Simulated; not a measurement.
The numbers below are computed, except where a source is named.
Isoelectronic series with 4 electrons, each ion in its NIST ground configuration. Level of theory: Dirac Kohn-Sham, PBEsol, spin-unpolarised, spherical densities, point nucleus (a radial shooting solver on a logarithmic mesh with Libxc functionals). Total energies (hartree) and orbital eigenvalues (hartree):

| ion | configuration | E (hartree) | 2s1/2 | 1s1/2 |
|---|---|---|---|---|
| Nd56+ | [He] 2s2 | -4647.6524 | -441.0962 | -1813.381 |
| Tb61+ | [He] 2s2 | -5520.3088 | -527.4297 | -2156.278 |
| Yb66+ | [He] 2s2 | -6485.7094 | -623.5076 | -2535.426 |
| Re71+ | [He] 2s2 | -7550.9403 | -730.1664 | -2953.461 |
| Hg76+ | [He] 2s2 | -8724.6528 | -848.4308 | -3413.598 |
| At81+ | [He] 2s2 | -10017.5356 | -979.5711 | -3919.801 |
| Th86+ | [He] 2s2 | -11442.9978 | -1125.187 | -4477.032 |
| Am91+ | [He] 2s2 | -13018.1868 | -1287.330 | -5091.622 |
| Fm96+ | [He] 2s2 | -14765.5702 | -1468.699 | -5771.848 |
| Db101+ | [He] 2s2 | -16715.5159 | -1672.957 | -6528.862 |
| Ds106+ | [He] 2s2 | -18910.7720 | -1905.274 | -7378.313 |

Cost: 11 timed runs behind this took 0.02 s of wall time each, on one thread (processor not recorded).
